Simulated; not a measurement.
A nudged elastic band was laid between two geometries of CH9AlOSi2 (14 atoms, charge 0, multiplicity 1).

Method: UKS PBE0-D4/STO-3G.

```json
{
 "movable images": "9",
 "climbing image": "yes",
 "spring": "5.0 eV/Å²",
 "optimiser": "quadratic models (default)",
 "start path": "through a guess of the saddle point",
 "force threshold": "0.05 eV/Å",
 "iteration limit": "24",
 "end points": "relaxed"
}
```

First end point:

```xyz
14
Properties=species:S:1:pos:R:3
O 0.388 1.201 1.362
Si -0.396 0.816 -0.139
Al -2.698 0.985 -0.111
C 0.206 -0.933 -0.481
Si 1.954 -1.242 0.109
H 0.258 2.207 1.448
H 0.209 1.653 -1.167
H -3.527 0.072 0.747
H -3.402 2.007 -0.960
H 0.157 -1.123 -1.558
H -0.455 -1.667 -0.011
H 2.436 -2.505 -0.400
H 2.015 -1.291 1.550
H 2.842 -0.206 -0.362
```

Last end point:

```xyz
14
Properties=species:S:1:pos:R:3
O -0.008 1.078 1.381
Si -0.293 1.198 -0.585
Al -2.582 0.924 -0.364
C 0.108 -0.701 -0.702
Si 1.878 -1.076 -0.241
H 0.264 2.000 1.695
H 0.865 0.564 1.490
H -3.335 1.220 0.916
H -3.489 0.561 -1.518
H -0.038 -1.002 -1.746
H -0.541 -1.359 -0.111
H 2.173 -2.476 -0.031
H 2.162 -0.423 1.033
H 2.823 -0.537 -1.188
```

(1) What changes between the two ends?

(2) What energy profile does the band end with?

(3) What is the geometry of the highest image?

## Answers

(1) Bonds broken: Si2–H7. Bonds formed: O1–H7.

(2) The forces met the threshold. The highest image is number 6 of 0 to 10, 327.8 kJ/mol above the first end and 55.9 kJ/mol above the last; the last end lies 271.8 kJ/mol above the first. A structure lower than the first end lies on the path between it and the top, so the climb from that side starts below the end, which may itself be a saddle point or a shallow side well. Neighbouring images differ by up to 2.7 eV, so the band resolves the path poorly. A vibrational analysis at the climbing image gives one clearly imaginary mode, 1080i cm⁻¹: a first-order saddle point. The orbitals stay closed-shell, which can raise the energy where a bond breaks towards radicals; this wasn't checked here. Limits of this set-up: minimal basis.

```json
{"image": "0", "path coordinate (Å)": "0.00", "energy (kJ/mol)": "0.0", "Si2–H7 (Å)": "1.46", "O1–H7 (Å)": "2.58"}
{"image": "1", "path coordinate (Å)": "0.86", "energy (kJ/mol)": "0.2", "Si2–H7 (Å)": "1.46", "O1–H7 (Å)": "2.58"}
{"image": "2", "path coordinate (Å)": "1.72", "energy (kJ/mol)": "-0.8", "Si2–H7 (Å)": "1.46", "O1–H7 (Å)": "2.58"}
{"image": "3", "path coordinate (Å)": "2.58", "energy (kJ/mol)": "-1.8", "Si2–H7 (Å)": "1.46", "O1–H7 (Å)": "2.58"}
{"image": "4", "path coordinate (Å)": "3.45", "energy (kJ/mol)": "-1.1", "Si2–H7 (Å)": "1.46", "O1–H7 (Å)": "2.58"}
{"image": "5", "path coordinate (Å)": "4.32", "energy (kJ/mol)": "64.5", "Si2–H7 (Å)": "1.45", "O1–H7 (Å)": "2.20"}
{"image": "6", "path coordinate (Å)": "5.19", "energy (kJ/mol)": "327.8", "Si2–H7 (Å)": "1.61", "O1–H7 (Å)": "1.25"}
{"image": "7", "path coordinate (Å)": "5.87", "energy (kJ/mol)": "290.2", "Si2–H7 (Å)": "2.26", "O1–H7 (Å)": "1.01"}
{"image": "8", "path coordinate (Å)": "6.55", "energy (kJ/mol)": "278.0", "Si2–H7 (Å)": "2.50", "O1–H7 (Å)": "1.01"}
{"image": "9", "path coordinate (Å)": "7.24", "energy (kJ/mol)": "274.7", "Si2–H7 (Å)": "2.49", "O1–H7 (Å)": "1.01"}
{"image": "10", "path coordinate (Å)": "7.92", "energy (kJ/mol)": "271.8", "Si2–H7 (Å)": "2.46", "O1–H7 (Å)": "1.02"}
```

(3) 
```xyz
14
Properties=species:S:1:pos:R:3
O 0.092 0.996 1.662
Si -0.297 0.949 -0.244
Al -2.583 1.042 -0.374
C 0.196 -0.870 -0.512
Si 2.021 -1.222 -0.315
H -0.544 1.719 2.010
H 0.691 1.671 0.803
H -3.374 1.602 0.780
H -3.331 0.712 -1.637
H -0.103 -1.158 -1.526
H -0.363 -1.529 0.163
H 2.315 -2.629 -0.468
H 2.483 -0.812 0.990
H 2.783 -0.499 -1.304
```

Run time: 15 min on 1 thread of Arm Neoverse V1, with other jobs on the host, peak memory 0.18 GiB.
